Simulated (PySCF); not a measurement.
1-fluorocyclopenta-1,3-diene (C₅H₅F), SMILES FC1=CC=CC1. Heavy atoms are numbered as in [F:1][C:2]1=[CH:3][CH:4]=[CH:5][CH2:6]1. Hydrogens are named by the atom that carries them.

Coordinates come from a B3LYP-D3(BJ)/def2-SVP optimisation. Other conformers were not sampled.

These are PBE/def2-TZVP (PySCF) values and carry that method's errors.

ESP charges are fitted to the potential on shells at 1.4 to 2.0 van der Waals radii. Atomic charges (e), one atom of each kind:

```csv
atom,ESP fit,meta-Löwdin,IAO,Mulliken,Löwdin
F1,-0.18,-0.23,-0.24,-0.15,0.22
C2,0.29,0.27,0.28,0.15,(withheld)
C3 (CH),-0.27,-0.20,-0.23,-0.18,-0.15
C4 (CH),-0.16,-0.12,-0.15,-0.09,(withheld)
C5 (CH),-0.24,-0.15,-0.18,-0.22,(withheld)
C6 (CH2),-0.21,-0.24,-0.30,-0.10,-0.21
H on C3,0.17,0.13,0.16,0.12,(withheld)
H on C4,0.16,0.13,0.15,0.11,0.14
H on C5,0.15,0.12,0.15,0.11,0.13
H on C6,0.14,0.15,0.18,0.12,(withheld)
```

**Question.** Fill in the missing entries. (An estimate is asked for; the answer gives what the named calculation found.)

**Answer.** 
- C2, Löwdin: -0.29
- C4 (CH), Löwdin: -0.15
- C5 (CH), Löwdin: -0.17
- H on C3, Löwdin: 0.14
- H on C6, Löwdin: 0.16

Computed Mayer and Wiberg (Löwdin basis) orders of the bonds:
```tsv
bond	Mayer	Wiberg
F1–C2	1.14	1.77
C2–C3	1.73	1.82
C3–C4	1.05	1.27
C4–C5	1.80	1.91
C2–C6	1.08	1.18
C5–C6	1.00	1.20
```
